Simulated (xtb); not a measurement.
C8H17Te, charge +1, singlet, geometry from GFN2-xTB (a state made from the parent by changing its charge), atoms displaced at random by about 0.1 Å a coordinate; GFN1-xTB in xtb.

Input for xtb:
```
$ xtb mol.xyz --gfn 1 --chrg 1 --opt --input xcontrol --json

# file mol.xyz
26

C     -0.38000277    -1.46674898    -1.31502413
C      0.64651300    -1.83316369    -0.28048035
C      0.42394094    -3.05724695     0.53556146
C      1.97196928    -1.42178936    -0.66364354
Te    -0.78835113    -0.18764092     0.42771360
C      0.17766210     1.90870168    -0.03639804
C      1.62722689     1.96536079     0.25766512
C     -0.82764008     2.83973974     0.30785482
C      0.36875439     1.90415727    -1.74904665
H     -1.17675684    -2.14178681    -1.50329676
H     -0.12147484    -0.82055643    -2.23903691
H      0.53113712    -4.09596040    -0.15699519
H     -0.75344909    -2.91014560     0.75881907
H      1.01729709    -2.91895005     1.46006507
H      1.97595157    -0.70805068    -1.17415581
H      2.64920376    -2.30625314    -1.28332450
H      2.67674030    -1.47023447     0.31030528
H      2.31267898     1.41003294     0.15526941
H      2.03684904     3.06549542     0.20716328
H      1.52234893     2.03904692     1.53742699
H     -1.68590342     2.77257543    -0.20121838
H     -0.85420164     2.80764412     1.58450437
H     -0.50484141     3.67200606     0.12692207
H     -0.57711337     1.57507984    -2.12871850
H      0.54238736     2.87873833    -1.93777240
H      0.97720206     1.19463385    -2.17323589

# file xcontrol
$opt
  engine=lbfgs
$end
```

**Question.** What does xtb print? Leave out banner, timings and long lists.

**Answer.** 
```
   ID    Z sym.   atoms
    1    6 C      1-4, 6-9
    2   52 Te     5
    3    1 H      10-26

           -------------------------------------------------
          |                Calculation Setup                |
           -------------------------------------------------

           -------------------------------------------------
          |                 G F N 1 - x T B                 |
           -------------------------------------------------

          ...................................................
          :                      SETUP                      :
          :.................................................:
          :  # basis functions                  76          :
          :  # atomic orbitals                  75          :
          :  # shells                           53          :
          :  # electrons                        54          :
          :  # halogen bonds                     0          :
          :  max. iterations                   250          :
          :  Hamiltonian                  GFN1-xTB          :
          :  restarted?                      false          :
          :  GBSA solvation                  false          :
          :  PC potential                    false          :
          :  electronic temp.          300.0000000     K    :
          :  accuracy                    1.0000000          :
          :  -> integral cutoff          0.2500000E+02      :
          :  -> integral neglect         0.1000000E-07      :
          :  -> SCF convergence          0.1000000E-05 Eh   :
          :  -> wf. convergence          0.2000000E-04 e    :
          :  Broyden damping             0.4000000          :
          :  net charge                          1          :
          :  unpaired electrons                  0          :
          ...................................................

 iter      E             dE          RMSdq      gap      omega  full diag
   1    -29.5668170 -0.295668E+02  0.751E+00    4.05       0.0  T
   2    -29.6206679 -0.538509E-01  0.490E+00    3.38       1.0  T
   3    -29.4702406  0.150427E+00  0.278E+00    3.06       1.0  T
   4    -29.6566622 -0.186422E+00  0.365E-01    3.23       1.0  T
   5    -29.6581852 -0.152301E-02  0.121E-01    3.30       1.0  T
   6    -29.6584112 -0.226068E-03  0.277E-02    3.29       1.0  T
   7    -29.6584144 -0.319674E-05  0.156E-02    3.30       1.3  T
   8    -29.6584181 -0.366576E-05  0.596E-03    3.30       3.3  T
   9    -29.6584184 -0.304767E-06  0.992E-04    3.30      19.8  T
  10    -29.6584184 -0.238244E-08  0.453E-04    3.30      43.3  T
  11    -29.6584184 -0.236123E-08  0.232E-04    3.30      84.6  T
  12    -29.6584184 -0.102790E-08  0.569E-05    3.30     344.9  T
  13    -29.6584184 -0.640945E-10  0.253E-06    3.30    7755.1  T

   *** convergence criteria satisfied after 13 iterations ***

         :::::::::::::::::::::::::::::::::::::::::::::::::::::
         ::                     SUMMARY                     ::
         :::::::::::::::::::::::::::::::::::::::::::::::::::::
         :: total energy             -29.147562089709 Eh    ::
         :: gradient norm              0.724269063734 Eh/a0 ::
         :: HOMO-LUMO gap              3.297497954645 eV    ::
         ::.................................................::
         :: SCC energy               -29.658418418566 Eh    ::
         :: -> electrostatic           0.091366450815 Eh    ::
         :: repulsion energy           0.524756950993 Eh    ::
         :: dispersion energy         -0.013900622135 Eh    ::
         :: halogen bond corr.         0.000000000000 Eh    ::
         :: add. restraining           0.000000000000 Eh    ::
         :: total charge               1.000000000000 e     ::
         :::::::::::::::::::::::::::::::::::::::::::::::::::::

      -----------------------------------------------------------
     |                       L-ANC optimizer                     |
      -----------------------------------------------------------
          low memory version by Sebastian Ehlert

          ...................................................
          :                      SETUP                      :
          :.................................................:
          :   energy convergence        0.5000000E-05 Eh    :
          :   grad. convergence         0.1000000E-02 Eh/a0 :
          :   optimization log               true           :
          :   writing optlog all                1     steps :
          :   Hessian reset                    20     steps :
          :   maximium step len.        1.0000000     a0    :
          :   LBFGS images                     20           :
          ...................................................
 * calculating model hessian...
Using Lindh-Hessian (1995)
 Shifting diagonal of input Hessian by    1.0668729306198657E-002
 Lowest  eigenvalues of input Hessian
    0.010000    0.000000    0.000000    0.000000    0.000000    0.000000
    0.000000    0.010742    0.011090    0.011358    0.011638    0.012104
    0.014836    0.016911    0.017631    0.018286    0.018584    0.019805
 Highest eigenvalues
    1.454479    1.478373    1.614026    1.688607    1.822885    1.908891

........................................................................
.............................. CYCLE    1 ..............................
........................................................................

 iter      E             dE          RMSdq      gap      omega  full diag
   1    -29.7241349 -0.297241E+02  0.159E-01    3.73       0.0  T
   2    -29.7242984 -0.163489E-03  0.929E-02    3.72       1.0  T
   3    -29.7243381 -0.396950E-04  0.644E-02    3.71       1.0  T
   4    -29.7244120 -0.739052E-04  0.172E-02    3.72       1.1  T
   5    -29.7244144 -0.236935E-05  0.635E-03    3.71       3.1  T
   6    -29.7244149 -0.545166E-06  0.162E-03    3.72      12.1  T
   7    -29.7244149 -0.140925E-07  0.295E-04    3.72      66.5  T
[...]
 * total energy  :   -29.4300295 Eh     change       -0.4769378E-02 Eh
 * total energy  :   -29.4301740 Eh     change       -0.1444172E-03 Eh
 * total energy  :   -29.4303584 Eh     change       -0.1844422E-03 Eh
 * total energy  :   -29.4304393 Eh     change       -0.8091974E-04 Eh
 * total energy  :   -29.4304780 Eh     change       -0.3872182E-04 Eh
 * total energy  :   -29.4304990 Eh     change       -0.2096219E-04 Eh
 * total energy  :   -29.4305112 Eh     change       -0.1219704E-04 Eh
 * total energy  :   -29.4305184 Eh     change       -0.7198802E-05 Eh
 * total energy  :   -29.4305241 Eh     change       -0.5704247E-05 Eh
 * total energy  :   -29.4305271 Eh     change       -0.2995656E-05 Eh
 * total energy  :   -29.4305295 Eh     change       -0.2445028E-05 Eh
 * total energy  :   -29.4305310 Eh     change       -0.1476679E-05 Eh
   *** GEOMETRY OPTIMIZATION CONVERGED AFTER 17 CYCLES ***
         :: total energy             -29.430531015805 Eh    ::
[...]
        16        2.0000           -0.6764880             -18.4082
        17        2.0000           -0.6727587             -18.3067
        18        2.0000           -0.6693801             -18.2148
        19        2.0000           -0.6606189             -17.9764
        20        2.0000           -0.6568591             -17.8740
        21        2.0000           -0.6563507             -17.8602
        22        2.0000           -0.6477331             -17.6257
        23        2.0000           -0.6426341             -17.4870
        24        2.0000           -0.6314628             -17.1830
        25        2.0000           -0.6299136             -17.1408
        26        2.0000           -0.6089076             -16.5692
        27        2.0000           -0.6020632             -16.3830 (HOMO)
        28                         -0.4528154             -12.3217 (LUMO)
        29                         -0.4227386             -11.5033
        30                         -0.4063406             -11.0571
        31                         -0.2936148              -7.9897
        32                         -0.2831494              -7.7049
        33                         -0.2777900              -7.5590
        34                         -0.2654093              -7.2222
        35                         -0.2635512              -7.1716
        36                         -0.2562987              -6.9742
        37                         -0.2382980              -6.4844
        38                         -0.2344824              -6.3806
       ...                                ...                  ...
        75                          0.3591062               9.7718
      -------------------------------------------------------------
                  HL-Gap            0.1492478 Eh            4.0612 eV
             Fermi-level           -0.5274393 Eh          -14.3524 eV

  Mulliken/CM5 charges         n(s)   n(p)   n(d)
     1C    -0.02397 -0.13969   1.080  2.944  0.000
     2C     0.08485  0.04525   1.143  2.772  0.000
     3C    -0.10027 -0.24766   1.019  3.081  0.000
     4C    -0.10032 -0.24831   1.018  3.082  0.000
     5Te    0.30412  0.33730   1.989  3.790 -0.083
     6C     0.05950  0.01541   1.138  2.802  0.000
     7C    -0.10474 -0.25367   1.021  3.084  0.000
     8C    -0.10188 -0.25090   1.023  3.079  0.000
     9C    -0.10532 -0.25456   1.021  3.084  0.000
    10H     0.08409  0.13967   0.916  0.000  0.000
    11H     0.07721  0.13340   0.923  0.000  0.000
    12H     0.08542  0.13784   0.915  0.000  0.000
    13H     0.05926  0.11286   0.941  0.000  0.000
    14H     0.06840  0.12117   0.932  0.000  0.000
    15H     0.05203  0.10602   0.948  0.000  0.000
    16H     0.08792  0.14046   0.912  0.000  0.000
    17H     0.06699  0.11982   0.933  0.000  0.000
    18H     0.04037  0.09404   0.960  0.000  0.000
    19H     0.07333  0.12615   0.927  0.000  0.000
    20H     0.05152  0.10471   0.948  0.000  0.000
    21H     0.05073  0.10407   0.949  0.000  0.000
    22H     0.05256  0.10593   0.947  0.000  0.000
    23H     0.07337  0.12618   0.927  0.000  0.000
    24H     0.04873  0.10199   0.951  0.000  0.000
    25H     0.07681  0.12968   0.923  0.000  0.000
    26H     0.03930  0.09282   0.961  0.000  0.000

Wiberg/Mayer (AO) data.
largest (>0.10) Wiberg bond orders for each atom

 ---------------------------------------------------------------------------
     #   Z sym  total        # sym  WBO       # sym  WBO       # sym  WBO
 ---------------------------------------------------------------------------
     1   6 C    3.944 --     2 C    1.134    10 H    0.981    11 H    0.980
                             5 Te   0.786
     2   6 C    3.898 --     1 C    1.134     4 C    1.039     3 C    1.036
                             5 Te   0.649
     3   6 C    3.986 --     2 C    1.036    13 H    0.983    14 H    0.979
                            12 H    0.953
     4   6 C    3.988 --     2 C    1.039    15 H    0.979    17 H    0.977
                            16 H    0.951
     5  52 Te   2.357 --     6 C    0.830     1 C    0.786     2 C    0.649
     6   6 C    3.920 --     9 C    1.024     7 C    1.022     8 C    1.016
                             5 Te   0.830
     7   6 C    3.991 --     6 C    1.022    20 H    0.985    18 H    0.983
                            19 H    0.967
     8   6 C    3.990 --     6 C    1.016    21 H    0.985    22 H    0.984
                            23 H    0.965
     9   6 C    3.992 --     6 C    1.024    24 H    0.985    26 H    0.981
                            25 H    0.965
    10   1 H    0.998 --     1 C    0.981
    11   1 H    0.998 --     1 C    0.980
    12   1 H    0.992 --     3 C    0.953
    13   1 H    0.998 --     3 C    0.983
    14   1 H    0.999 --     3 C    0.979
    15   1 H    1.005 --     4 C    0.979
    16   1 H    0.995 --     4 C    0.951
    17   1 H    1.001 --     4 C    0.977
    18   1 H    1.005 --     7 C    0.983
    19   1 H    0.997 --     7 C    0.967
    20   1 H    1.002 --     7 C    0.985
    21   1 H    1.001 --     8 C    0.985
    22   1 H    0.999 --     8 C    0.984
    23   1 H    0.992 --     8 C    0.965
    24   1 H    1.001 --     9 C    0.985
    25   1 H    0.996 --     9 C    0.965
    26   1 H    1.005 --     9 C    0.981
 ---------------------------------------------------------------------------

Topologies differ in total number of bonds
Writing topology from bond orders to xtbtopo.mol

 dipole moment from electron density (au)
     X       Y       Z
   0.3656  -0.5366  -0.4960  total (Debye):    2.077

optimized geometry written to: xtbopt.xyz

           -------------------------------------------------
          | TOTAL ENERGY              -29.430531015805 Eh   |
          | GRADIENT NORM               0.000658281752 Eh/α |
          | HOMO-LUMO GAP               4.061238158810 eV   |
           -------------------------------------------------
```
